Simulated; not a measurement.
An input meant for Nb(OEt)4 (C8H20NbO4) (charge 0, doublet).

```yaml
crystal:
  periodic: [false, false, false]
  atoms:
    - {symbol: Nb, position_ang: [0.139384, -0.500575, -0.107408]}
    - {symbol: O, position_ang: [-0.093359, 0.254750, 1.630999]}
    - {symbol: C, position_ang: [0.139760, 1.403570, 2.398930]}
    - {symbol: C, position_ang: [1.617053, 1.593772, 2.700650]}
    - {symbol: H, position_ang: [-0.261177, 2.293819, 1.872204]}
    - {symbol: H, position_ang: [-0.429151, 1.306412, 3.343404]}
    - {symbol: H, position_ang: [1.777291, 2.487767, 3.324130]}
    - {symbol: H, position_ang: [2.017176, 0.718514, 3.236015]}
    - {symbol: H, position_ang: [2.192260, 1.715508, 1.768066]}
    - {symbol: O, position_ang: [1.408480, -0.567051, -1.534753]}
    - {symbol: C, position_ang: [2.148364, 0.305750, -2.344310]}
    - {symbol: C, position_ang: [3.003388, 1.264675, -1.532005]}
    - {symbol: H, position_ang: [2.790689, -0.302190, -3.009262]}
    - {symbol: H, position_ang: [1.454467, 0.877071, -2.993861]}
    - {symbol: H, position_ang: [3.598974, 1.914127, -2.193432]}
    - {symbol: H, position_ang: [2.371136, 1.911066, -0.900226]}
    - {symbol: H, position_ang: [3.693426, 0.710199, -0.875998]}
    - {symbol: O, position_ang: [-0.984698, 0.768567, -0.982525]}
    - {symbol: C, position_ang: [-2.302665, 1.167226, -1.244326]}
    - {symbol: C, position_ang: [-2.922655, 1.868247, -0.047130]}
    - {symbol: H, position_ang: [-2.295164, 1.842358, -2.121408]}
    - {symbol: H, position_ang: [-2.910941, 0.284337, -1.527058]}
    - {symbol: H, position_ang: [-3.959344, 2.170819, -0.265899]}
    - {symbol: H, position_ang: [-2.930069, 1.203125, 0.831348]}
    - {symbol: H, position_ang: [-2.346469, 2.770414, 0.213226]}
    - {symbol: O, position_ang: [0.245835, -2.320744, 0.423898]}
    - {symbol: C, position_ang: [-0.413666, -3.540639, 0.620249]}
    - {symbol: C, position_ang: [-1.352220, -3.877295, -0.525899]}
    - {symbol: H, position_ang: [0.354486, -4.329867, 0.725173]}
    - {symbol: H, position_ang: [-0.971975, -3.507375, 1.576891]}
    - {symbol: H, position_ang: [-1.841206, -4.849962, -0.357660]}
    - {symbol: H, position_ang: [-2.138327, -3.110715, -0.624881]}
    - {symbol: H, position_ang: [-0.799114, -3.925668, -1.477153]}
basis:
  gaussian: {orbitals: def2-TZVP, final_grid: {core_spheres: 1, valence_spheres: 1, degree: 3}}
magnetization: {spin_polarized: true, initial_magnetization: 1}
hamiltonian: {xc: {name: PBE}}
scf: {omitted_lower_state_checks: [starts]}
```

```sh
$ dft run in.yaml --threads 2 --pin off --events-out ev --progress --plain --max-ram 32768MiB --backend cuda --devices 0, --max-vram 18GiB
```

It prints (some lines left out):

```
Functional definition: PBE
3242 factors; their error is unknown
mean field evaluation 1: about -18304.5159 eV, gradient 1.1e2 eV
mean field evaluation 2: about -18021.8778 eV, gradient 2.8e2 eV
mean field evaluation 4: about -18345.7608 eV, gradient 4.1e1 eV
mean field evaluation 8: about -18352.5533 eV, gradient 1.3e0 eV
mean field evaluation 16: about -18631.6246 eV, gradient 2.7e1 eV
mean field evaluation 32: about -18712.3982 eV, gradient 1.4e1 eV
a density is far from that of the atoms, so the factors are made again for it
5272 factors; integrals over basis functions are off by at most 3.5e-4 eV
mean field evaluation 64: about -18238.7855 eV, gradient 3.8e2 eV
mean field -18719.09935860 eV, -687.9142131672 hartree, gradient 2.5e-5 eV, S^2 17.474570; 0 other end points of the search recorded, 0 dependent functions left out
reference -18719.09961149 eV, -687.9142224610 hartree; 57, 56 occupied and 475, 476 virtual orbitals, 5272 factors
Total energy: -18719.09961149 eV, -687.9142224610 hartree
Checks for a lower state left out: starts
```

In this input the integration grid is far too coarse. Self-consistency was reached. The result belongs to that input, not to the species as meant.

In the def2 sets Nb takes a core potential; there is no spin–orbit coupling. The charge 0 doublet is spin-contaminated (final ⟨S²⟩ up to 17.47, 0.75 for a pure state).

The calculation behind this (33 atoms in its input) took 33 s of wall time on one NVIDIA H100 GPU, with 2 threads of AMD EPYC 7R13. The host and GPU were shared, and the program was a development build.
